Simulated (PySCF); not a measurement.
C2H4BN3. Atoms are numbered in the order given.

```xyz
10

N      0.0000     0.0000     2.0609
B      0.0000     0.0000     0.6783
N      0.0000     1.2447    -0.1646
C      0.0000     0.7664    -1.3489
C      0.0000    -0.7664    -1.3489
N      0.0000    -1.2447    -0.1646
H      0.0000    -0.8571     2.6019
H      0.0000     0.8571     2.6019
H      0.0000     1.3803    -2.2647
H      0.0000    -1.3803    -2.2647
```

The structure is a stationary point at B3LYP-D3(BJ)/def2-SVP. The structure was generated by enumeration, and PubChem lists no compound with its InChIKey, so it may never have been made. Other conformers were not sampled.

Method: PySCF with HF/def2-TZVP.

Atomic charges (e):

| atom | meta-Löwdin | Löwdin |
|---|---|---|
| N1 | -0.49 | 0.07 |
| B2 | 0.42 | -0.76 |
| N3 | -0.40 | 0.16 |
| C4 | 0.07 | -0.13 |
| C5 | 0.07 | -0.13 |
| N6 | -0.40 | 0.16 |
| H7 | 0.25 | 0.19 |
| H8 | 0.25 | 0.19 |
| H9 | 0.11 | 0.13 |
| H10 | 0.11 | 0.13 |

Computed Mayer and Wiberg (Löwdin basis) orders of the bonds:
```json
[
 {"bond": "N1–B2", "Mayer": "1.36", "Wiberg": "1.86"},
 {"bond": "B2–N3", "Mayer": "1.02", "Wiberg": "1.31"},
 {"bond": "N3–C4", "Mayer": "1.95", "Wiberg": "2.20"},
 {"bond": "C4–C5", "Mayer": "0.92", "Wiberg": "1.12"},
 {"bond": "B2–N6", "Mayer": "1.02", "Wiberg": "1.31"},
 {"bond": "C5–N6", "Mayer": "1.95", "Wiberg": "2.20"},
 {"bond": "N1–H7", "Mayer": "0.90", "Wiberg": "0.89"},
 {"bond": "N1–H8", "Mayer": "0.90", "Wiberg": "0.89"},
 {"bond": "C4–H9", "Mayer": "0.96", "Wiberg": "0.88"},
 {"bond": "C5–H10", "Mayer": "0.96", "Wiberg": "0.88"}
]
```
